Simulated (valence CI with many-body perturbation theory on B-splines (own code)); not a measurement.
**No87+: E2, M1 decay**

Method: valence CI with perturbative core correlation (CI+MBPT): five valence electrons over a frozen Dirac-Fock core [Ne], a basis of 11 s, 11 p, 10 d, 8 f, 5 g, 2 h functions for each j, with the one-electron correlation potential Σ1 (screened to all orders), the two-electron term Σ2, the three-electron term Σ3, Breit, model QED; selected single and double excitations, second order for the rest, scaled by the run's own slope (own B-spline code, finite nucleus).

No measured spectrum was set against this ion. As an estimate, large intervals hold to a few tenths of a per cent, small ones and those within an open d or f shell to about a per cent. Among the levels kept, up to 3500 cm⁻¹ of a level comes from second order outside the variational space, and about a tenth of that is noise between levels of different J, which matters for small intervals.

Lines 1 to 49 of 49 in falling wavelength, among levels below 38586 × 10³ cm⁻¹, chosen from the decays that carry over 1 % of a level's rate. Wavelengths and rates use the calculated energies. Electric multipoles are in the length gauge, E1 and E2 with the static RPA response of the core. S is in atomic units (e²a₀⁴ for E2 and M2, e²a₀⁶ for E3), for M1 in squared Bohr magnetons. Weak lines are less certain than strong ones. Lines between different terms over intervals too small for the method are left out, as are lines whose strength nearly cancels.

Levels are named by their leading jj configuration (3d3/2^4 stands for four electrons in 3d with j = 3/2), which in mixed levels can hold well under half, so a name can repeat and another be missing. Letters in brackets count levels of one name in rising energy.

| λ vac (nm) | Upper | Lower | Type | A (s⁻¹) | S (a.u.) |
| --- | --- | --- | --- | --- | --- |
| 3.471 | (3s^2 3p1/2 3p3/2 3d5/2) J=9/2 | (3s^2 3p1/2 3p3/2 3d3/2) J=7/2 | M1 | 2.55e+08 | 3.96e+00 |
| 0.7197 | (3s^2 3p3/2^2 3d5/2) J=7/2 | (3s^2 3p1/2 3p3/2 3d5/2) J=7/2 [b] | M1 | 4.09e+09 | 4.52e-01 |
| 0.7190 | (3s^2 3p3/2^2 3d5/2) J=9/2 | (3s^2 3p1/2 3p3/2 3d5/2) J=7/2 [b] | M1 | 1.31e+10 | 1.80e+00 |
| 0.7186 | (3s^2 3p1/2 3p3/2 3d5/2) J=7/2 [a] | (3s^2 3p1/2^2 3d5/2) J=5/2 | M1 | 2.67e+10 | 2.94e+00 |
| 0.7114 | (3s^2 3p1/2 3p3/2 3d5/2) J=9/2 | (3s^2 3p1/2^2 3d5/2) J=5/2 | E2 | 2.30e+09 | 3.74e-04 |
| 0.7100 | (3s^2 3p1/2 3p3/2 3d3/2) J=5/2 [a] | (3s^2 3p1/2^2 3d3/2) J=3/2 | M1 | 1.51e+10 | 1.20e+00 |
| 0.7100 | (3s^2 3p1/2 3p3/2 3d3/2) J=5/2 [a] | (3s^2 3p1/2^2 3d3/2) J=3/2 | E2 | 1.12e+09 | 1.09e-04 |
| 0.7099 | (3s^2 3p1/2 3p3/2 3d5/2) J=3/2 [a] | (3s^2 3p1/2^2 3d5/2) J=5/2 | M1 | 1.61e+10 | 8.54e-01 |
| 0.7078 | (3s^2 3p3/2^2 3d5/2) J=7/2 | (3s^2 3p1/2 3p3/2 3d5/2) J=5/2 [a] | M1 | 2.22e+10 | 2.33e+00 |
| 0.7078 | (3s^2 3p1/2 3p3/2 3d5/2) J=5/2 [a] | (3s^2 3p1/2^2 3d5/2) J=5/2 | M1 | 1.73e+10 | 1.36e+00 |
| 0.7072 | (3s^2 3p1/2 3p3/2^2) J=3/2 | (3s^2 3p1/2^2 3p3/2) J=3/2 | M1 | 4.57e+10 | 2.40e+00 |
| 0.7072 | (3s^2 3p1/2 3p3/2^2) J=3/2 | (3s^2 3p1/2^2 3p3/2) J=3/2 | E2 | 1.24e+09 | 7.85e-05 |
| 0.7066 | (3s^2 3p1/2 3p3/2 3d3/2) J=1/2 [a] | (3s^2 3p1/2^2 3d3/2) J=3/2 | M1 | 2.19e+10 | 5.73e-01 |
| 0.7059 | (3s^2 3p3/2^2 3d5/2) J=5/2 [a] | (3s^2 3p1/2 3p3/2 3d5/2) J=3/2 [b] | M1 | 1.65e+10 | 1.29e+00 |
| 0.7059 | (3s^2 3p3/2^2 3d5/2) J=5/2 [a] | (3s^2 3p1/2 3p3/2 3d5/2) J=3/2 [b] | E2 | 1.18e+09 | 1.10e-04 |
| 0.7057 | (3s^2 3p3/2^2 3d5/2) J=7/2 | (3s^2 3p1/2 3p3/2 3d5/2) J=3/2 [a] | E2 | 1.62e+09 | 2.02e-04 |
| 0.7053 | (3s^2 3p3/2^3) J=3/2 | (3s^2 3p1/2 3p3/2^2) J=1/2 | M1 | 1.14e+10 | 5.94e-01 |
| 0.7043 | (3s^2 3p3/2^2 3d5/2) J=7/2 | (3s^2 3p1/2 3p3/2 3d5/2) J=9/2 | M1 | 5.36e+09 | 5.55e-01 |
| 0.7043 | (3s^2 3p3/2^2 3d5/2) J=7/2 | (3s^2 3p1/2 3p3/2 3d5/2) J=9/2 | E2 | 2.08e+09 | 2.57e-04 |
| 0.7036 | (3s^2 3p3/2^2 3d5/2) J=9/2 | (3s^2 3p1/2 3p3/2 3d5/2) J=9/2 | M1 | 1.89e+10 | 2.44e+00 |
| 0.7036 | (3s^2 3p3/2^2 3d5/2) J=9/2 | (3s^2 3p1/2 3p3/2 3d5/2) J=9/2 | E2 | 2.32e+09 | 3.58e-04 |
| 0.7033 | (3s^2 3p1/2 3p3/2 3d3/2) J=7/2 | (3s^2 3p1/2^2 3d3/2) J=3/2 | E2 | 2.61e+09 | 3.21e-04 |
| 0.7010 | (3s^2 3p1/2 3p3/2^2) J=5/2 | (3s^2 3p1/2^2 3p3/2) J=3/2 | M1 | 7.65e+09 | 5.86e-01 |
| 0.7010 | (3s^2 3p1/2 3p3/2^2) J=5/2 | (3s^2 3p1/2^2 3p3/2) J=3/2 | E2 | 4.43e+09 | 4.02e-04 |
| 0.6982 | (3s^2 3p3/2^2 3d5/2) J=1/2 | (3s^2 3p1/2 3p3/2 3d5/2) J=3/2 [a] | M1 | 4.15e+10 | 1.05e+00 |
| 0.6973 | (3s^2 3p3/2^2 3d5/2) J=7/2 | (3s^2 3p1/2 3p3/2 3d5/2) J=7/2 [a] | M1 | 1.46e+10 | 1.47e+00 |
| 0.6967 | (3s^2 3p3/2^2 3d5/2) J=9/2 | (3s^2 3p1/2 3p3/2 3d5/2) J=7/2 [a] | M1 | 1.45e+10 | 1.81e+00 |
| 0.6967 | (3s^2 3p3/2^2 3d5/2) J=9/2 | (3s^2 3p1/2 3p3/2 3d5/2) J=7/2 [a] | E2 | 1.94e+09 | 2.84e-04 |
| 0.6957 | (3s^2 3p3/2^3) J=3/2 | (3s^2 3p1/2 3p3/2^2) J=5/2 | M1 | 1.19e+10 | 5.93e-01 |
| 0.6957 | (3s^2 3p3/2^3) J=3/2 | (3s^2 3p1/2 3p3/2^2) J=5/2 | E2 | 6.90e+09 | 4.02e-04 |
| 0.6915 | (3s^2 3p1/2 3p3/2^2) J=1/2 | (3s^2 3p1/2^2 3p3/2) J=3/2 | M1 | 2.38e+10 | 5.85e-01 |
| 0.6915 | (3s^2 3p1/2 3p3/2^2) J=1/2 | (3s^2 3p1/2^2 3p3/2) J=3/2 | E2 | 3.35e+09 | 9.47e-05 |
| 0.6897 | (3s^2 3p3/2^3) J=3/2 | (3s^2 3p1/2 3p3/2^2) J=3/2 | M1 | 4.76e+10 | 2.32e+00 |
| 0.6892 | (3s^2 3p3/2^2 3d5/2) J=5/2 [a] | (3s^2 3p1/2 3p3/2 3d5/2) J=5/2 [a] | M1 | 3.10e+09 | 2.26e-01 |
| 0.6872 | (3s^2 3p3/2^2 3d5/2) J=5/2 [a] | (3s^2 3p1/2 3p3/2 3d5/2) J=3/2 [a] | M1 | 3.85e+09 | 2.78e-01 |
| 0.6858 | (3s^2 3p3/2^2 3d5/2) J=5/2 [a] | (3s^2 3p1/2 3p3/2 3d5/2) J=9/2 | E2 | 3.19e+09 | 2.60e-04 |
| 0.6792 | (3s^2 3p3/2^2 3d5/2) J=5/2 [a] | (3s^2 3p1/2 3p3/2 3d5/2) J=7/2 [a] | M1 | 2.49e+10 | 1.74e+00 |
| 0.5170 | (3s 3p1/2^2 3p3/2 3d3/2) J=5/2 [a] | (3s^2 3p1/2^2 3p3/2) J=3/2 | E2 | 5.28e+09 | 1.05e-04 |
| 0.5145 | (3s 3p1/2^2 3d3/2^2) J=3/2 | (3s^2 3p1/2^2 3d3/2) J=3/2 | E2 | 4.63e+09 | 5.96e-05 |
| 0.5133 | (3s 3p1/2^2 3p3/2 3d3/2) J=7/2 | (3s^2 3p1/2^2 3p3/2) J=3/2 | E2 | 8.59e+09 | 2.19e-04 |
| 0.5112 | (3s 3p1/2^2 3d3/2^2) J=5/2 | (3s^2 3p1/2^2 3d3/2) J=3/2 | E2 | 1.77e+10 | 3.31e-04 |
| 0.5042 | (3s 3p1/2^2 3d3/2^2) J=1/2 | (3s^2 3p1/2^2 3d3/2) J=3/2 | E2 | 1.32e+10 | 7.68e-05 |
| 0.4410 | (3s 3p1/2^2 3d3/2 3d5/2) J=5/2 [b] | (3s^2 3p1/2^2 3d3/2) J=3/2 | E2 | 2.81e+10 | 2.51e-04 |
| 0.4407 | (3s 3p1/2^2 3d5/2^2) J=7/2 | (3s^2 3p1/2^2 3d5/2) J=5/2 | E2 | 5.90e+10 | 7.00e-04 |
| 0.4397 | (3s 3p1/2^2 3d3/2 3d5/2) J=7/2 [b] | (3s^2 3p1/2^2 3d3/2) J=3/2 | E2 | 3.37e+10 | 3.95e-04 |
| 0.4393 | (3s 3p1/2^2 3d5/2^2) J=3/2 | (3s^2 3p1/2^2 3d5/2) J=5/2 | E2 | 4.96e+10 | 2.90e-04 |
| 0.4389 | (3s 3p1/2^2 3d3/2 3d5/2) J=3/2 [b] | (3s^2 3p1/2^2 3d3/2) J=3/2 | E2 | 3.38e+10 | 1.97e-04 |
| 0.4382 | (3s 3p1/2^2 3p3/2 3d5/2) J=1/2 | (3s^2 3p1/2^2 3p3/2) J=3/2 | E2 | 3.15e+10 | 9.09e-05 |
| 0.4375 | (3s 3p1/2^2 3d3/2 3d5/2) J=1/2 | (3s^2 3p1/2^2 3d3/2) J=3/2 | E2 | 3.82e+10 | 1.09e-04 |

Run time: a run of the calculation behind this took 2.4 min on one thread of Arm Neoverse V1. The host was shared, so the time is rough.
